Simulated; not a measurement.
`C#CB(C)CCl` + `FC[SiH](F)F` → `CB(F)CCl` + `C#C[SiH](F)CF`  (redistribution)

Gas-phase electronic energies from the program, PBE0-D4/def2-TZVP geometries. CCSD(T)/CBS is the MP2 limit (def2-TZVPP, def2-QZVPP) plus CCSD(T) − MP2 in def2-TZVPP, frozen cores. Functionals use def2-TZVPP. B3LYP here is the variant with VWN-RPA as its local correlation; programs differ in this. Each species was taken in one conformer, which may not be the lowest.

| level | ΔE (kJ/mol) |
| --- | --- |
| PBE-D4 | 17.3 |
| B3LYP-D4 | 18.6 |
| MP2/def2-TZVPP | 21.9 |
| CCSD/CBS(def2) | 19.6 |

**Question.** What does CCSD(T)/CBS give? (Best estimate.)

**Answer.** The calculation gave: +20.1 kJ/mol. The listed levels differ from it by -2.8, -1.5, 1.8, -0.5 kJ/mol.

Largest T1 diagnostic among the species: 0.012.

CCSD(T)/CBS has its own doubt, a few kJ/mol and more with outer-core shells, so smaller differences from it don't rank the levels.

Wall-clock times of runs on species here: CCSD(T)/def2-TZVPP single point (4 runs), 99 s to 4.9 min each. They ran on 2 to 4 threads of Arm Neoverse V1 or Arm Neoverse V2 (where recorded). Some shared hosts; development build.
